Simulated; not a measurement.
Bonds to the group Y in drum (HSn)5(YSn)O6(HCO2)6. All species are isolated molecules in the gas phase. Each species was relaxed from one start; no search for lower structures was made at this level. In the def2 sets, heavy atoms carry core potentials. Strings in code marks are SMILES.

The dipole moment from two functionals at the same geometries (PBE-D3(BJ)/def2-SVP), both: PBE-D3(BJ)/def2-SVP and PBE0-D3(BJ)/def2-SVP.

| species | PBE0-D3(BJ)/def2-SVP (D) |
|---|---|
| Y = methyl (drum (HSn)5(methylSn)O6(HCO2)6) | 1.04 |
| Y = isopropyl (drum (HSn)5(isopropylSn)O6(HCO2)6) | 1.56 |
| Y = tert-butyl (drum (HSn)5(tert-butylSn)O6(HCO2)6) | 1.81 |

### Question
What does PBE-D3(BJ)/def2-SVP give for each?

### Answer

- Y = methyl (drum (HSn)5(methylSn)O6(HCO2)6): 1.10
- Y = isopropyl (drum (HSn)5(isopropylSn)O6(HCO2)6): 1.64
- Y = tert-butyl (drum (HSn)5(tert-butylSn)O6(HCO2)6): 1.87
Over these rows, drawn at random from the members with no instability flagged (it was tested for open shells, ions and some series alone), PBE minus PBE0-D3(BJ): mean +0.06 D, from +0.05 D to +0.08 D.
